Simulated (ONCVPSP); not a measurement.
# copper (Cu): ONCV pseudisation with PBE, scalar-relativistic reference atom.

```
Element                 : copper
Generator               : ONCVPSP 4.0.1
Type                    : optimised norm-conserving Vanderbilt (ONCV)
Functional              : PBE
Relativity              : scalar-relativistic
Frozen core             : [Ne]
Valence charge          : 19
Reference configuration : 3s2 3p6 3d10 4s1
Partial waves           : 3s+4s: rc 1.30 bohr, ncon 3, nbas 7, qcut 9.4 1/bohr, 2 projectors; 3p: rc 0.90 bohr, ncon 4, nbas 7, qcut 12.5 1/bohr, 3 projectors, debl 3.2 Ha; 3d: rc 0.75 bohr, ncon 4, nbas 7, qcut 15.2 1/bohr, 2 projectors, debl 3.5 Ha
Local potential         : polynomial inside 0.50 bohr (lpopt 5, dvloc0 0 Ha)
Core correction         : polynomial model core, fcfact 0.2
```

All-electron outer shells of the reference configuration (PBE, scalar-relativistic, ld1.x):

```json
{"shell": "2p", "level (eV)": "-916.98", "outermost node (bohr)": "–", "outermost maximum (bohr)": "0.16"}
{"shell": "3s", "level (eV)": "-114.70", "outermost node (bohr)": "0.29", "outermost maximum (bohr)": "0.61"}
{"shell": "3p", "level (eV)": "-72.14", "outermost node (bohr)": "0.26", "outermost maximum (bohr)": "0.62"}
{"shell": "3d", "level (eV)": "-5.04", "outermost node (bohr)": "–", "outermost maximum (bohr)": "0.60"}
{"shell": "4s", "level (eV)": "-4.61", "outermost node (bohr)": "0.89", "outermost maximum (bohr)": "2.27"}
```

Problem. Estimate the cutoffs (Ha) at which the residual kinetic energy of the hardest occupied pseudo-wave falls to 1 and 0.1 mHa per electron.

Solution. 179 Ha and 309 Ha.

Problem. Does the potential have ghost states?

Solution. No bound ghost flagged; GHOST(+) flagged for s at 171.8 eV.

Problem. Which valence shell sets the plane-wave cutoff?

Solution. 3d: 179 Ha for 1 mHa per electron, against 43 Ha for 3p.

Its largest configuration-test error is +4.7 meV (3s2 3p6 3d9 4s2). 2 of 4 tests not solved or not reliable.

The ONCVPSP run behind this took 3.4 s (wall time) on one thread (processor not recorded).
